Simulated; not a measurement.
Reactions of Cl$_{2}$Zn, SMILES `[Cl][Zn][Cl]`.

Gas-phase electronic energies from the program, PBE0-D4/def2-TZVP geometries. CCSD(T)/CBS is the MP2 limit (def2-TZVPP, def2-QZVPP) plus CCSD(T) − MP2 in def2-TZVPP, frozen cores. This one scheme is used for every species, atoms too. Functionals use def2-TZVPP. Open shells (•) are unrestricted, without spin–orbit coupling. Spin–orbit coupling would lower the free atoms: a little for Cl. def2 core potentials past Kr. Bonds to Br, Cd, Zn are less sure, by a few kJ/mol each and by 10 to 20 or more in all where they break to atoms, as the def2 sets lack core-valence functions. Scalar relativity is left out up to krypton. Each species was taken in one conformer, which may not be the lowest.

| reaction | PBE0-D4 (kJ/mol) | CCSD(T)/CBS(def2) (kJ/mol) |
| --- | --- | --- |
| `[Cl][Zn][Cl]` + HBr → `[Cl][Zn][Br]` + HCl | -18 | -18 |
| `[Cl][Zn][Cl]` + `CC(C)[O][Cd][OH]` → `CC(C)[O][Zn][Cl]` + `[OH][Cd][Cl]` | -23 | -22 |
| `[Cl][Zn][Cl]` + `CB(C)[SiH3]` → `[SiH3][Zn][Cl]` + `CB(C)Cl` | -43 | -33 |
| `[Cl][Zn][Cl]` → Cl• + `[Cl][Zn]`• | 422 | 441 |
| `[Cl][Zn][Cl]` → 2 Cl• + Zn (atom) | 652 | 657 |
| `[Cl][Zn][Cl]` + SiH₄ → `[SiH3][Zn][Cl]` + HCl | 78 | 93 |

Largest T1 diagnostic: 0.017, for Zn (atom).

Wall times of runs on species here: PBE0-D4/def2-TZVP vibrational analysis (12 runs), 1.5 s to 5.4 min each. They ran on 2 to 4 threads of various AMD EPYC and Arm Neoverse processors (where recorded), plus one NVIDIA H100 GPU for 2 of the runs. Some shared hosts and GPUs; development build.
